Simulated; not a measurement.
Reactions of `F[SiH](Cl)[GeH2][Cl]`.

Program: an electronic-structure code. Geometries: PBE0-D4/def2-TZVP. ΔE: electronic, gas phase. CCSD(T)/CBS is the MP2 limit (def2-TZVPP, def2-QZVPP) plus CCSD(T) − MP2 in def2-TZVPP, frozen cores. This one scheme is used for every species. Open shells (•) are unrestricted, without spin–orbit coupling. For Br, Ge, Se outer-core shells are correlated without core-valence functions, which leaves a few kJ/mol of doubt a bond. Scalar relativity is left out up to krypton. One conformer a species, not always the lowest. Close contacts that the SMILES don't draw, and that count in the energies: S···B 2.11 Å in `BCS[SiH](F)Cl`.

**Question.** Order these by ΔE at CCSD(T)/CBS, lowest first. (An estimate is asked.)
A. `F[SiH](Cl)[GeH2][Cl]` + `N[SiH](F)Cl` → `F[SiH](Cl)[NH][GeH2][Cl]` + `F[SiH2]Cl`
B. `F[SiH](Cl)[GeH2][Cl]` → `[GeH2]` + `F[SiH](Cl)Cl`
C. `F[SiH](Cl)[GeH2][Cl]` + `BCS` → `BCS[SiH](F)Cl` + `[Cl][GeH3]`
D. `F[SiH](Cl)[GeH2][Cl]` + `C[SeH]` → `C[Se][SiH](F)Cl` + `[Cl][GeH3]`
E. `F[SiH](Cl)[GeH2][Cl]` → `[Cl][GeH2]`• + `F[SiH]Cl`•
F. `F[SiH](Cl)[GeH2][Cl]` + HBr → `[Cl][GeH2][Br]` + `F[SiH2]Cl`
G. `F[SiH](Cl)[GeH2][Cl]` → `[F][GeH2][Cl]` + `[SiH]Cl`
H. `F[SiH](Cl)[GeH2][Cl]` + H–F → `[F][GeH2][Cl]` + `F[SiH2]Cl`

**Answer.** C (-21.6 kcal/mol), F (-18.2 kcal/mol), D (-15.0 kcal/mol), H (-12.6 kcal/mol), A (-5.1 kcal/mol), B (+33.5 kcal/mol), G (+66.9 kcal/mol), E (+77.0 kcal/mol).

Largest T1 diagnostic: 0.013, for `F[SiH]Cl`•.

Wall-clock times of runs on species here (2 to 11 atoms): PBE0-D4/def2-TZVPP single point (18 runs), 0.15 to 7 s each on 2 to 4 threads, plus one NVIDIA H100 GPU for one of the runs; PBE0-D4/def2-TZVP vibrational analysis (17 runs), 1.2 s to 5.1 min each on 2 to 4 threads. They ran on AMD EPYC 7R13 or Arm Neoverse V1 (where recorded). Some hosts and some GPUs were shared, so the times are rough. The program was a development build.
